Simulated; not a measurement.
The numbers below are computed, except where a source is named.
Problem. Neutral curium is in [Rn] 5f7 6d1 7s2. Code: a radial shooting solver on a logarithmic mesh with Libxc functionals. Model: scalar-relativistic Kohn-Sham, r2SCAN, spin-polarised, spherical densities, finite nucleus; meta-GGA in the generalised Kohn-Sham scheme; Fermi nuclear charge, rms radius of each element as measured or else 0.836 A^(1/3) + 0.57 fm. Open shells are filled with parallel spins first. One electron is removed from 6p, 5f, 6d, 7s in turn, with full relaxation. Which removal costs least, and what does each cost?

Solution. 6d 5.682 eV; 7s 5.909 eV; 5f 14.551 eV; 6p 28.771 eV. The 6d electron leaves first.

Cost: 5 timed runs behind this took 0.27 to 2.7 s of wall time each (median 0.28 s), on one thread (processor not recorded).
